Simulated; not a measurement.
Isolated molecules relaxed with PBE0-D4/def2-TZVP; ΔE leaves out vibrations. CBS: MP2 limit from def2 TZ/QZ plus the TZ coupled-cluster correction, frozen cores. DFT in def2-TZVPP. B3LYP here is the variant with VWN-RPA as its local correlation; programs differ in this. For Ga outer-core shells are correlated without core-valence functions, which leaves a few kJ/mol of doubt a bond. Scalar relativity is left out up to krypton. One conformer a species, not always the lowest.

Consider the redistribution: `[NH2][Ga]([NH2])[Cl]` + `C[O][Ga]([NH2])[NH2]` → `C[O][Ga]([NH2])[Cl]` + `[NH2][Ga]([NH2])[NH2]`.

| species | B3LYP-D4 energy (Eh) |
| --- | --- |
| `[NH2][Ga]([NH2])[Cl]` | -2497.21225 |
| `C[O][Ga]([NH2])[NH2]` | -2152.12873 |
| `C[O][Ga]([NH2])[Cl]` | -2556.41209 |
| `[NH2][Ga]([NH2])[NH2]` | -2092.92732 |

Work out ΔE.

ΔE = (-2556.41209) + (-2092.92732) − (-2497.21225) − (-2152.12873) = 0.00157 Eh = +0.04 eV. CCSD(T)/CBS gives +0.04 eV.

Largest T1 diagnostic among the species: 0.013.

Wall-clock times of runs on species here: PBE0-D4/def2-TZVP vibrational analysis (3 runs), 81 s to 8.5 min each. They ran on 4 threads of Arm Neoverse V1 or Intel Xeon at 2.5 GHz (where recorded). Some shared hosts; development build.
